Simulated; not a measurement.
`[GeH3][SiH]1CS1` + `C#C[Se][SiH3]` → `[SiH3][Se][GeH3]` + `C#C[SiH]1CS1`  (redistribution)

Gas-phase electronic energies from the program, PBE0-D4/def2-TZVP geometries. CBS: MP2 limit from def2 TZ/QZ plus the TZ coupled-cluster correction, frozen cores. Functionals use def2-TZVPP. For Ge, Se outer-core shells are correlated without core-valence functions, which leaves a few kJ/mol of doubt a bond. Scalar relativity is left out up to krypton.

(1) Is it downhill or uphill in electronic energy at CCSD(T)/CBS, and by how much? (An estimate is asked.)

(2) What do these levels give: PBE0-D4, ωB97X-V, ωB97M-V, B2PLYP, PBE, PBE0, HF/def2-TZVPP, CCSD/def2-TZVPP, SCS-MP2/def2-QZVPP, HF/CBS(def2), MP2/CBS(def2), CCSD/CBS(def2)? (An estimate is asked.)

Largest T1 diagnostic among the species: 0.013.

Answers

(1) The calculation gave: Downhill: ΔE = -1.20 eV.

(2) The program gave: PBE0-D4 -1.11, ωB97X-V -1.16, ωB97M-V -1.20, B2PLYP -1.19, PBE -1.03, PBE0 -1.11, HF/def2-TZVPP -1.38, CCSD/def2-TZVPP -1.19, SCS-MP2/def2-QZVPP -1.24, HF/CBS(def2) -1.38, MP2/CBS(def2) -1.24, CCSD/CBS(def2) -1.23 eV.

In def2-TZVPP, CCSD(T) changes the Hartree–Fock value by +0.22 eV (the triples alone add +0.02 eV) and MP2 changes it by +0.18 eV. From PBE to PBE0 (25 % exact exchange), in def2-TZVPP and without D4, ΔE moves by −0.08 eV.

Wall-clock times of runs on species here (8 to 10 atoms): PBE0-D4/def2-TZVPP single point (4 runs), 2.2 to 16 s each; CCSD(T)/def2-TZVPP single point (4 runs), 69 s to 7 min each. They ran on 2 to 4 threads of various AMD EPYC, Arm Neoverse and Intel Xeon processors. The hosts were shared, and the program was a development build.
